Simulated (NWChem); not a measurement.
|  | SMILES | formula | geometry optimised at |
|---|---|---|---|
| A | [SiH3][GaH][SiH3] | GaSi2H7 | PBE0/def2-SVP |
| B | [NH2][Cd][F] | CdNH2F | PBE0/def2-SVP |
| C | [O]=[Ba] | BaO | PBE0/def2-SVP |
| D | [O]=[Zr] | ZrO | PBE0/def2-SVP |

### Question
Rank by vertical ionisation energy (ΔSCF), lowest first, as NWChem gives it at PBE/def2-SVP; def2 core potentials past Kr. Flexible species stand in one conformer each, which need not be the lowest.

### Answer
D (6.73 eV), C (7.36 eV), A (8.96 eV), B (9.45 eV)
